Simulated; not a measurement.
Np I, configuration [Rn] 5f4 6d1 7s2 (the NIST ground configuration). Calculated with a radial shooting solver on a logarithmic mesh with Libxc functionals: scalar-relativistic Kohn-Sham, r2SCAN, spin-polarised, spherical densities, finite nucleus; open shells are filled with parallel spins first (spin-orbit coupling, left out, can overturn this in heavy ions); meta-GGA in the generalised Kohn-Sham scheme; Fermi nuclear charge, rms radius 5.7436 fm.

Normalised radial functions P(r) = r R(r), r in bohr:

```
   r/bohr * 5f up, o 7s down (the largest magnitude, 0.88, reaches the edge; | marks zero, & curves that meet)
 0.002706                             *o
 0.003727                             *o
 0.005132                             *o
 0.007124                             *o
 0.009811                             *o
  0.01351                             &
  0.01861                            o*
  0.02583                            o*
  0.03557                           o *
  0.04899                            o|*
    0.068                             |o*
  0.09365                             | o *
    0.129                             | o     *
    0.179                            o|           *
   0.2465                          o  |             *
   0.3395                             o       *
   0.4713                         *   |    o
   0.6491          *                  |  o
   0.8939  *                     o    |
    1.241   *                 o       |
    1.709          *                  o
    2.353                  *          |         o
    3.267                        *    |               o
    4.499                           * |              o
    6.195                            *|        o
      8.6                             *  o
    11.84                             *o
```

5f up: eigenvalue -5.238 eV, 1 radial node at r = 0.428 bohr, <r> = 1.39 bohr, 90 % of the charge inside 2.26 bohr. 7s down: eigenvalue -3.897 eV, 6 radial nodes at r = 0.0151, 0.0621, 0.160, 0.349, 0.743, 1.73 bohr, <r> = 4.26 bohr, 90 % of the charge inside 6.27 bohr.

Time and hardware: the calculation behind this took 3.8 s of wall time on one thread (processor not recorded).
